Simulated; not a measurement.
Born–Oppenheimer molecular dynamics of AsBFH$_{5}$OSi (10 atoms, charge 0, multiplicity 1). It starts at the highest image of a converged band. Of that band: Beside the main top the profile has a ripple of under 15 meV (maxima at images 1, 5), which may be a very shallow well or noise. Neighbouring images differ by up to 1.3 eV, so the band resolves the path poorly. A vibrational analysis at the climbing image gives one clearly imaginary mode, 1278i cm⁻¹: a first-order saddle point.

The calculation used an electronic-structure code, RKS revPBE/def2-SVP.

```
ensemble                      : NVE (velocity Verlet)
time step                     : 0.5 fs
steps asked                   : 200
starting velocities drawn for : 100 K
seed                          : 5485
```

Frames 5 fs apart, positions in Å, forces in eV/Å.

Velocities at 40.0 fs (Å/ps):

```
O -4.04 8.52 -3.80
Si 4.46 -8.62 -2.09
B 0.48 6.45 -0.06
F -0.54 -0.78 0.26
As -0.95 -0.10 0.29
H -5.63 -3.02 29.50
H 11.93 31.27 3.68
H 10.07 14.61 52.66
H -10.41 -4.17 -4.68
H 9.43 18.90 12.05
```

```xyz
10
Properties=species:S:1:pos:R:3:forces:R:3 time_fs=40.0 energy_less_start_eV=-0.461 T=546
O -2.477 0.710 0.431 2.85 0.10 1.11
Si -0.839 -0.760 0.228 -0.60 -0.46 0.23
B 0.644 0.526 -0.004 0.18 0.34 -0.63
F 0.562 1.778 -0.554 0.16 -0.16 0.26
As 2.587 -0.311 0.132 0.07 0.25 0.07
H -1.965 1.546 0.505 -0.39 -0.18 -0.02
H -0.827 -0.769 1.772 0.13 -0.15 -0.10
H -3.332 0.933 0.134 -2.15 0.29 -1.04
H 2.859 -0.320 -1.393 -0.12 0.02 0.10
H 2.160 -1.787 0.139 -0.12 -0.04 0.03
10
Properties=species:S:1:pos:R:3:forces:R:3 time_fs=45.0 energy_less_start_eV=-0.326 T=416
O -2.482 0.750 0.418 -2.10 0.88 -0.19
Si -0.819 -0.804 0.219 -0.30 0.12 0.49
B 0.647 0.557 -0.011 -0.20 -1.00 -0.38
F 0.561 1.775 -0.551 0.21 0.80 -0.08
As 2.582 -0.310 0.133 0.36 0.97 0.08
H -2.003 1.565 0.659 -0.20 0.08 0.00
H -0.752 -0.636 1.772 0.11 -0.27 -0.19
H -3.481 1.028 0.307 2.56 -0.91 0.15
H 2.793 -0.339 -1.399 -0.09 -0.02 0.08
H 2.174 -1.753 0.203 -0.36 -0.65 0.02
10
Properties=species:S:1:pos:R:3:forces:R:3 time_fs=50.0 energy_less_start_eV=-0.318 T=409
O -2.495 0.799 0.405 3.32 -0.19 -0.13
Si -0.801 -0.848 0.213 -0.04 0.52 0.32
B 0.646 0.568 -0.026 -0.40 -1.53 -0.31
F 0.562 1.782 -0.550 0.19 1.06 -0.13
As 2.579 -0.307 0.135 -0.03 -0.34 0.43
H -2.082 1.587 0.802 0.26 -0.03 0.00
H -0.652 -0.564 1.734 0.06 -0.27 0.06
H -3.392 0.994 0.462 -3.34 0.15 0.03
H 2.704 -0.364 -1.391 -0.03 -0.09 -0.17
H 2.117 -1.825 0.269 0.02 0.72 -0.11
10
Properties=species:S:1:pos:R:3:forces:R:3 time_fs=55.0 energy_less_start_eV=-0.390 T=477
O -2.493 0.852 0.393 -2.06 0.70 0.76
Si -0.784 -0.887 0.211 -0.03 0.68 0.22
B 0.637 0.547 -0.050 -0.31 -0.40 -0.60
F 0.565 1.800 -0.549 0.14 0.02 0.27
As 2.576 -0.305 0.138 -0.10 -0.01 0.00
H -2.132 1.591 0.947 -0.19 -0.54 -0.37
H -0.536 -0.555 1.708 0.00 -0.20 0.15
H -3.515 0.899 0.596 2.54 -0.40 -0.50
H 2.608 -0.408 -1.409 0.04 -0.07 0.13
H 2.056 -1.766 0.314 -0.01 0.22 -0.05
10
Properties=species:S:1:pos:R:3:forces:R:3 time_fs=60.0 energy_less_start_eV=-0.466 T=550
O -2.503 0.912 0.385 1.42 -0.34 -1.04
Si -0.768 -0.920 0.211 -0.04 0.73 0.29
B 0.622 0.518 -0.086 0.07 0.84 -0.63
F 0.570 1.819 -0.546 -0.02 -1.01 0.51
As 2.572 -0.302 0.141 -0.08 0.74 -0.34
H -2.182 1.534 1.042 0.38 0.52 0.53
H -0.422 -0.594 1.710 -0.13 -0.11 -0.08
H -3.377 0.701 0.678 -1.51 -0.55 0.47
H 2.522 -0.470 -1.404 0.15 -0.04 0.15
H 1.985 -1.673 0.351 -0.23 -0.79 0.14
10
Properties=species:S:1:pos:R:3:forces:R:3 time_fs=65.0 energy_less_start_eV=-0.388 T=475
O -2.506 0.966 0.374 -1.01 -0.72 1.82
Si -0.751 -0.947 0.213 0.07 0.70 0.09
B 0.607 0.505 -0.135 0.37 1.06 -0.21
F 0.575 1.825 -0.536 -0.19 -1.13 0.36
As 2.568 -0.297 0.143 -0.80 -0.53 0.03
H -2.199 1.501 1.171 -0.28 -0.63 -0.99
H -0.337 -0.657 1.698 -0.20 0.04 -0.06
H -3.318 0.477 0.768 1.47 0.92 -0.80
H 2.472 -0.542 -1.372 0.23 -0.07 -0.18
H 1.882 -1.711 0.411 0.33 0.36 -0.04
10
Properties=species:S:1:pos:R:3:forces:R:3 time_fs=70.0 energy_less_start_eV=-0.332 T=420
O -2.517 1.013 0.377 -0.27 -1.16 -0.56
Si -0.734 -0.969 0.216 0.29 0.68 -0.38
B 0.601 0.514 -0.188 0.42 0.08 0.45
F 0.577 1.819 -0.522 -0.30 -0.26 -0.07
As 2.561 -0.294 0.145 -0.89 -0.70 -0.29
H -2.223 1.420 1.189 0.65 0.84 0.95
H -0.297 -0.711 1.676 -0.16 0.19 0.18
H -3.088 0.316 0.757 -0.36 -0.06 -0.29
H 2.474 -0.630 -1.369 0.27 0.00 0.05
H 1.845 -1.690 0.466 0.37 0.39 -0.06
10
Properties=species:S:1:pos:R:3:forces:R:3 time_fs=75.0 energy_less_start_eV=-0.228 T=319
O -2.527 1.047 0.382 0.40 -0.57 1.39
Si -0.715 -0.984 0.215 0.41 0.77 -0.39
B 0.604 0.524 -0.232 0.31 -1.15 0.99
F 0.576 1.810 -0.509 -0.35 0.86 -0.45
As 2.552 -0.293 0.146 -0.19 0.31 -0.72
H -2.174 1.423 1.249 -0.44 -0.46 -1.10
H -0.295 -0.722 1.689 -0.13 0.20 0.03
H -2.944 0.196 0.687 -0.06 0.69 -0.18
H 2.539 -0.718 -1.356 0.23 0.06 0.20
H 1.882 -1.603 0.514 -0.17 -0.72 0.23
10
Properties=species:S:1:pos:R:3:forces:R:3 time_fs=80.0 energy_less_start_eV=-0.204 T=296
O -2.534 1.073 0.397 -0.56 -1.54 -1.18
Si -0.692 -0.992 0.212 0.46 0.72 -0.18
B 0.613 0.512 -0.254 0.11 -0.83 0.95
F 0.570 1.809 -0.501 -0.28 0.57 -0.43
As 2.542 -0.291 0.146 -0.22 -0.26 -0.11
H -2.158 1.394 1.212 0.42 0.22 1.18
H -0.325 -0.686 1.707 -0.08 0.13 -0.21
H -2.833 0.136 0.582 -0.03 1.03 0.08
H 2.657 -0.797 -1.305 0.11 -0.04 -0.07
H 1.899 -1.640 0.604 0.07 -0.01 -0.04
10
Properties=species:S:1:pos:R:3:forces:R:3 time_fs=85.0 energy_less_start_eV=-0.188 T=281
O -2.541 1.090 0.404 0.92 0.93 0.56
Si -0.665 -0.995 0.207 0.25 0.48 -0.29
B 0.625 0.483 -0.256 -0.13 0.59 0.48
F 0.561 1.815 -0.498 -0.11 -0.67 -0.19
As 2.531 -0.291 0.144 -0.02 -0.90 0.23
H -2.124 1.359 1.272 -0.48 -0.38 -0.83
H -0.373 -0.618 1.685 0.06 0.09 -0.01
H -2.792 0.172 0.534 -0.63 -0.81 0.33
H 2.801 -0.881 -1.260 -0.07 0.04 0.05
H 1.927 -1.686 0.685 0.23 0.62 -0.31
10
Properties=species:S:1:pos:R:3:forces:R:3 time_fs=90.0 energy_less_start_eV=-0.156 T=250
O -2.540 1.110 0.412 -0.42 -2.14 0.01
Si -0.636 -0.993 0.199 -0.12 0.33 -0.28
B 0.633 0.466 -0.248 -0.32 1.36 0.02
F 0.551 1.814 -0.498 0.04 -1.21 -0.07
As 2.520 -0.292 0.143 0.83 -0.05 -0.06
H -2.134 1.277 1.280 0.10 0.16 0.24
H -0.407 -0.529 1.658 0.17 0.00 0.11
H -2.861 0.145 0.536 0.20 1.71 -0.22
H 2.926 -0.953 -1.206 -0.27 0.19 0.13
H 1.998 -1.617 0.705 -0.19 -0.33 0.12
10
Properties=species:S:1:pos:R:3:forces:R:3 time_fs=95.0 energy_less_start_eV=-0.175 T=269
O -2.540 1.113 0.420 1.15 1.25 -0.02
Si -0.608 -0.989 0.189 -0.24 0.27 0.04
B 0.635 0.477 -0.238 -0.41 0.72 -0.12
F 0.540 1.798 -0.499 0.10 -0.45 -0.17
As 2.512 -0.294 0.143 0.99 0.19 0.47
H -2.139 1.233 1.306 -0.03 0.15 -0.10
H -0.404 -0.443 1.648 0.17 -0.16 -0.11
H -2.962 0.277 0.519 -1.22 -1.66 0.14
H 2.992 -0.988 -1.133 -0.25 0.04 -0.30
H 2.031 -1.609 0.747 -0.26 -0.35 0.17
```

Of the whole run (100 fs, mean temperature of the second half 359 K): The conserved energy stayed within 0.21 meV per atom of its start (net change 0.018 meV per atom), so the integration is sound. The kinetic energy rose, since the run started high on the potential surface and went downhill. It ends in pieces (AsBFH3Si + H2O), so much of that is their flight and rotation, not heat. A run of 0.1 ps of so small a system gives no equilibrium averages. The orbitals stay closed-shell, which can raise the energy where a bond breaks towards radicals; this wasn't checked here.

The run took 2.6 min on 2 threads of AMD EPYC 9R45 96-Core Processor (Zen 5) (shared host), peak memory 0.18 GiB.
